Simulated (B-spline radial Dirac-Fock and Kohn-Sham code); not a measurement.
Model: multi-electron Dirac-Fock with separately optimised hole states, Breit and Lamb-shift corrections added in first order. Program: a radial finite-basis atomic code. Free neutral atoms.

Task: Order these X-ray lines by photon energy, lowest first.
A. Cd Kα2
B. Rn Lγ6
C. Bk Lγ5
D. Tl Lγ3
E. Md Lα1
F. At Lα1

Result: F (11424.8 eV), D (14737.2 eV), E (16736.7 eV), B (17281.0 eV), C (22615.5 eV), A (22982.2 eV).

Values without a named source are computed, but for edge energies of neutral atoms, which are taken from tables.
